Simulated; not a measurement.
Reactions of CH₉GeNSi, SMILES `[SiH3]N[CH2][GeH3]`.

Calculated with an electronic-structure code (gas phase, PBE0-D4/def2-TZVP geometries, no zero-point term in ΔE). CCSD(T)/CBS is the MP2 limit (def2-TZVPP, def2-QZVPP) plus CCSD(T) − MP2 in def2-TZVPP, frozen cores. This one scheme is used for every species. Double bonds are as drawn, so ΔE can hold a change between cis and trans. Functionals use def2-TZVPP. Elements past krypton have def2 core potentials. For Ge, Mg, Te outer-core shells are correlated without core-valence functions, which leaves a few kJ/mol of doubt a bond. Scalar relativity is left out up to krypton. Each species was taken in one conformer, which may not be the lowest.

```json
{"reaction": "`[SiH3]N[CH2][GeH3]` → `C[NH][GeH2][SiH3]`", "PBE0-D4 (kJ/mol)": "3"}
{"reaction": "`[SiH3]N[CH2][GeH3]` + H–F → `FCN[SiH3]` + GeH₄", "PBE0-D4 (kJ/mol)": "17"}
{"reaction": "`[SiH3]N[CH2][GeH3]` + NH₃ → `N[CH2][GeH3]` + `N[SiH3]`", "PBE0-D4 (kJ/mol)": "4"}
{"reaction": "`[SiH3]N[CH2][GeH3]` → `[NH2][GeH2][CH2][SiH3]`", "PBE0-D4 (kJ/mol)": "-53"}
{"reaction": "`[SiH3]N[CH2][GeH3]` + `O[SiH](F)S` → `O[SiH](F)[S][GeH3]` + `CN[SiH3]`", "PBE0-D4 (kJ/mol)": "-75"}
{"reaction": "`[SiH3]N[CH2][GeH3]` + `C[O][Mg][OH]` → `C[O][Mg][O][SiH3]` + `N[CH2][GeH3]`", "PBE0-D4 (kJ/mol)": "-72"}
{"reaction": "`[SiH3]N[CH2][GeH3]` + H–F → `F[SiH3]` + `N[CH2][GeH3]`", "PBE0-D4 (kJ/mol)": "-76"}
{"reaction": "`[SiH3]N[CH2][GeH3]` + `C[SiH2][TeH]` → `C[SiH2][Te][SiH3]` + `N[CH2][GeH3]`", "PBE0-D4 (kJ/mol)": "-27"}
{"reaction": "`[SiH3]N[CH2][GeH3]` + `C/C(F)=C(/C)Cl` → `C/C(Cl)=C(\\F)[SiH3]` + `CN[CH2][GeH3]`", "PBE0-D4 (kJ/mol)": "96"}
{"reaction": "`[SiH3]N[CH2][GeH3]` + `NC=O` → `O=C[NH][GeH3]` + `CN[SiH3]`", "PBE0-D4 (kJ/mol)": "-32"}
```

Question: Give the CCSD(T)/CBS values in the same order. (An estimate is asked.)

Answer: The calculation gave: 10, 29, 4, -56, -71, -80, -80, -21, 98, -38 kJ/mol.

Largest T1 diagnostic: 0.016, for `NC=O`.

Wall-clock times of runs on species here (2 to 13 atoms): PBE0-D4/def2-TZVPP single point (22 runs), 0.15 to 5.5 s each on 2 to 4 threads, plus one NVIDIA H100 GPU for one of the runs; PBE0-D4/def2-TZVP vibrational analysis (17 runs), 1.2 s to 2.9 min each on 2 to 4 threads. They ran on various AMD EPYC, Arm Neoverse and Intel Xeon processors (where recorded). Some hosts and some GPUs were shared, so the times are rough. The program was a development build.
